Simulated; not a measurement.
Isolated molecules relaxed with PBE0-D4/def2-TZVP; ΔE leaves out vibrations. CCSD(T)/CBS is the MP2 limit (def2-TZVPP, def2-QZVPP) plus CCSD(T) − MP2 in def2-TZVPP, frozen cores. This one scheme is used for every species. Functionals use def2-TZVPP. B3LYP here is the variant with VWN-RPA as its local correlation; programs differ in this. One conformer a species, not always the lowest.

`F[SiH2]C#C[SiH2]Cl` + `C=CN[SiH3]` → `C=CN([SiH3])[SiH2]Cl` + `C#C[SiH2]F`  (ligand exchange at the Si–C bond)

```csv
level,ΔE (kJ/mol),difference from CCSD(T)/CBS
PBE-D4,-11.4,10.5
r2SCAN-D4,-13.1,8.8
PBE0-D4,-14.6,7.3
B3LYP-D4,-16.0,5.9
ωB97X-V,-19.1,2.8
ωB97M-V,-21.9,0.0
B2PLYP,-10.0,11.9
PBE,-2.2,19.7
r2SCAN,-10.9,11.0
B3LYP,-0.9,21.0
HF/def2-TZVPP,-4.2,17.7
MP2/def2-TZVPP,-22.4,-0.5
CCSD/def2-TZVPP,-19.2,2.7
CCSD(T)/def2-TZVPP,-21.2,0.7
HF/def2-QZVPP,-4.6,17.3
MP2/def2-QZVPP,-23.0,-1.1
CCSD(T)/CBS,-21.9,0
```

Largest T1 diagnostic among the species: 0.012.

From PBE to PBE0 (25 % exact exchange), in def2-TZVPP and without D4, ΔE moves by −4.4 kJ/mol. The D4 term adds −15.1 kJ/mol with B3LYP and −8.0 kJ/mol with PBE0; it sums over pairs of atoms, weighted by their polarisabilities, and B3LYP, whose exchange is more repulsive, gets the larger term.

CCSD(T)/CBS has its own doubt, a few kJ/mol and more with outer-core shells, so smaller differences from it don't rank the levels.

Wall-clock times of runs on species here: PBE0-D4/def2-TZVP vibrational analysis (3 runs), 86 s to 4.4 min each. They ran on 2 to 4 threads of AMD EPYC 7R13 or Intel Xeon Platinum 8259CL (where recorded), plus one NVIDIA H100 GPU for one of the runs. Some shared hosts and GPUs; development build.
